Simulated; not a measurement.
Born–Oppenheimer molecular dynamics of Cl2H2OSn (6 atoms, charge 0, multiplicity 1). It starts from a relaxed structure.

The calculation used an electronic-structure code, RKS PBE0-D4/def2-SVP.

| Quantity | Value |
| --- | --- |
| ensemble | NVT, Nosé–Hoover chain |
| time step | 0.5 fs |
| steps asked | 150 |
| set temperature | 1000 K |
| thermostat | time constant 20 fs, chain length 5 |
| seed | 74621 |

First frame:

```xyz
6
Properties=species:S:1:pos:R:3
Sn -0.154 -0.154 -0.076
O -0.459 -0.415 1.845
H -0.156 0.330 2.379
Cl 2.129 0.197 -0.430
Cl -1.217 1.819 -0.737
H -0.735 -1.511 -0.909
```

What does the run give?

The run went to its last step.

```yaml
steps_done: 150
time_covered: 75 fs
mean_temperature_over_the_second_half: 928 K
spread_of_the_potential_energy_over_the_second_half: 31.4 meV per atom
mean_potential_energy_of_the_second_half_above_the_start: 95.8 meV per atom
```

The conserved energy stayed within 0.16 meV per atom of its start (net change 0.15 meV per atom), so the integration is sound. A run of 0.075 ps of so small a system gives no equilibrium averages.

What happens to the structure?

The same pairs are bonded in the first frame and the last. Pairs count as bonded within 1.25 times the sum of covalent radii (0.12 Å more for H–H). This is one draw of velocities; another would differ in detail.

How do temperature and energy run in time?


```
time (fs)  T (K)  potential energy less start (eV)  conserved less start (meV/atom)
        0   1000                             0.000                             0.00
      3.5    882                             0.062                             0.01
        7    593                             0.214                             0.04
     10.5    305                             0.371                             0.06
       14    156                             0.457                             0.05
     17.5    159                             0.466                             0.06
       21    425                             0.359                             0.03
     24.5    771                             0.256                             0.04
       28   1064                             0.210                             0.06
     31.5   1239                             0.210                             0.03
       35   1056                             0.357                             0.05
     38.5    677                             0.576                             0.08
       42    406                             0.730                             0.12
     45.5    422                             0.736                             0.13
       49    719                             0.610                             0.10
     52.5   1144                             0.437                             0.08
       56   1535                             0.293                             0.03
     59.5   1567                             0.318                             0.05
       63   1393                             0.421                             0.09
     66.5   1171                             0.531                             0.07
       70    726                             0.752                             0.11
     73.5    408                             0.916                             0.12
```

Time of the run: 12 min on 1 thread of Intel(R) Xeon(R) Platinum 8375C CPU @ 2.90GHz (Ice Lake), with other jobs on the host, peak memory 0.21 GiB.
